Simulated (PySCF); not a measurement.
Stepwise substitution at one centre (In Cl-N(CH3)2). Isolated molecules, 0 K electronic values unless said otherwise. One relaxed conformer stands for each flexible species; it need not be the lowest. Strings in code marks are SMILES.

Computed with TPSSh-D3(BJ)/def2-TZVP // PBE0-D3(BJ)/def2-SVP (PySCF 2.14.0). Excitations are Tamm–Dancoff values on a coarser integration grid. The basis has no diffuse functions, so Rydberg states are missing or too high.

| species | S1 oscillator strength | brightest of the four lowest singlets (TDA) (eV) |
|---|---|---|
| 0 of 3 Cl replaced by N(CH3)2 (`[Cl][In]([Cl])[Cl]`) | 0.000 | – |
| 1 of 3 Cl replaced by N(CH3)2 (`[Cl][In]([Cl])[N](C)C` (C–N–In–Cl torsion 180°)) | 0.008 | 4.54 |
| 2 of 3 Cl replaced by N(CH3)2 (`C[N](C)[In]([Cl])[N](C)C` (C–N–In–Cl torsion -4°, Cl–In–N–C torsion 4°)) | 0.003 | 4.45 |
| 3 of 3 Cl replaced by N(CH3)2 (`C[N](C)[In]([N](C)C)[N](C)C`) | … | 4.32 |

Task: Some entries are withheld; supply them.

Result: 
- 3 of 3 Cl replaced by N(CH3)2 (`C[N](C)[In]([N](C)C)[N](C)C`), S1 oscillator strength: 0.013
